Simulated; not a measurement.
Reactions of CH8FNSi2, SMILES `FCN[SiH2][SiH3]`.

Gas-phase electronic energies from the program, PBE0-D4/def2-TZVP geometries. CCSD(T)/CBS is the MP2 limit (def2-TZVPP, def2-QZVPP) plus CCSD(T) − MP2 in def2-TZVPP, frozen cores. This one scheme is used for every species. Each species was taken in one conformer, which may not be the lowest.

(1) Order these by ΔE at CCSD(T)/CBS, lowest first. (Estimate.)
A. `FCN[SiH2][SiH3]` → `C[SiH2]N[SiH2]F`
B. `FCN[SiH2][SiH3]` → `C[SiH](F)[SiH2]N`
C. `FCN[SiH2][SiH3]` + `O=CCO` → `O=CCOCF` + `N[SiH2][SiH3]`
D. `FCN[SiH2][SiH3]` + CH₄ → `C[SiH2]NCF` + SiH₄
E. `FCN[SiH2][SiH3]` + `OB[SiH3]` → `[SiH3]BO[SiH3]` + `FCN[SiH3]`
F. `FCN[SiH2][SiH3]` → `[CH]F` + `N[SiH2][SiH3]`
G. `FCN[SiH2][SiH3]` → `FCN[SiH3]` + `[SiH2]`
H. `FCN[SiH2][SiH3]` + `CCN[SiH2]Cl` → `[SiH3][SiH2]N[SiH2]Cl` + `CCNCF`

Largest T1 diagnostic: 0.018, for `[CH]F`.

Answers

(1) A (-349.9 kJ/mol), B (-254.2 kJ/mol), E (-83.7 kJ/mol), H (-17.0 kJ/mol), D (-1.3 kJ/mol), C (+17.3 kJ/mol), G (+233.6 kJ/mol), F (+367.7 kJ/mol).

Wall-clock times of runs on species here: CCSD(T)/def2-TZVPP single point (17 runs), 0.35 s to 9.7 min each. They ran on 2 to 4 threads of various Arm Neoverse and Intel Xeon processors (where recorded), plus one NVIDIA H100 GPU for one of the runs. Some shared hosts and GPUs; development build.
